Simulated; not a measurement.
Consider the substitution at a C–C bond: `C[CH2][Ge][NH2]` + `[OH][Mg][Cl]` → `C[O][Mg][Cl]` + `[CH3][Ge][NH2]`.

Isolated molecules relaxed with PBE0-D4/def2-TZVP; ΔE leaves out vibrations. CCSD(T)/CBS is the MP2 limit (def2-TZVPP, def2-QZVPP) plus CCSD(T) − MP2 in def2-TZVPP, frozen cores. DFT in def2-TZVPP. B3LYP here is the variant with VWN-RPA as its local correlation; programs differ in this. For Ge, Mg outer-core shells are correlated without core-valence functions, which leaves a few kJ/mol of doubt a bond. Scalar relativity is left out up to krypton. One conformer a species, not always the lowest.

`C[CH2][Ge][NH2]`:

Cartesian coordinates in Å:
```
C -0.576 1.194 0.660
C 0.364 0.743 -0.457
Ge -0.434 -0.819 -1.438
N 0.280 -2.095 -0.355
H -0.710 0.413 1.413
H -0.201 2.084 1.175
H -1.571 1.444 0.276
H 1.345 0.472 -0.054
H 0.520 1.560 -1.168
H 0.902 -1.920 0.420
H 0.081 -3.075 -0.472
```

`[OH][Mg][Cl]`:

Cartesian coordinates in Å:
```
O 0.115 0.889 0.779
Mg -0.103 -0.423 -0.357
Cl -0.427 -2.058 -1.758
H 0.415 1.593 1.336
```

`C[O][Mg][Cl]`:

Cartesian coordinates in Å:
```
C 1.198 0.218 -0.156
O -0.146 -0.030 0.021
Mg -1.853 -0.338 0.243
Cl -3.977 -0.722 0.518
H 1.712 0.366 0.803
H 1.699 -0.615 -0.669
H 1.367 1.121 -0.759
```

`[CH3][Ge][NH2]`:

Z-matrix (Å, degrees):
```
C
Ge 1 2.001
H 1 1.091 2 111.6
H 1 1.094 2 110.8 3 121.3
H 1 1.095 2 109.4 3 -119.7
N 2 1.819 1 95.5 3 -173.3
H 6 1.007 2 122.0 1 -179.3
H 6 1.009 2 125.6 1 0.5
```

Question: Is it downhill or uphill in electronic energy at CCSD(T)/CBS, and by how much? (Estimate.)

Answer: the program gave: Uphill: ΔE = +11.6 kcal/mol.

Question: What do these levels give: LDA (SPW92), BLYP-D4, CAM-B3LYP-D4, B3LYP, MP2/def2-QZVPP, MP2/CBS(def2)? (An estimate is asked.)

Answer: the program gave: LDA (SPW92) 10.4, BLYP-D4 9.3, CAM-B3LYP-D4 9.3, B3LYP 8.2, MP2/def2-QZVPP 12.8, MP2/CBS(def2) 13.1 kcal/mol.

Largest T1 diagnostic among the species: 0.014.

The D4 term adds +1.2 kcal/mol with B3LYP and +0.7 kcal/mol with PBE0; it sums over pairs of atoms, weighted by their polarisabilities, and B3LYP, whose exchange is more repulsive, gets the larger term. At CCSD(T), def2-SVP lies −3.5 kcal/mol from the extrapolated value and def2-TZVPP −0.6 kcal/mol.

Wall times of runs on species here (4 to 11 atoms): BLYP-D4/def2-TZVPP single point (4 runs), 0.55 to 2.3 s each on 2 to 4 threads; B3LYP-D4/def2-TZVPP single point (4 runs), 0.85 to 4.1 s each on 2 to 4 threads; MP2/def2-QZVPP single point (2 runs), 4.8 to 15 s each on 4 threads; PBE0-D4/def2-TZVP vibrational analysis (4 runs), 8.5 s to 1.8 min each on 2 to 4 threads. They ran on various AMD EPYC, Arm Neoverse and Intel Xeon processors. The hosts were shared with other jobs. The program was a development build.
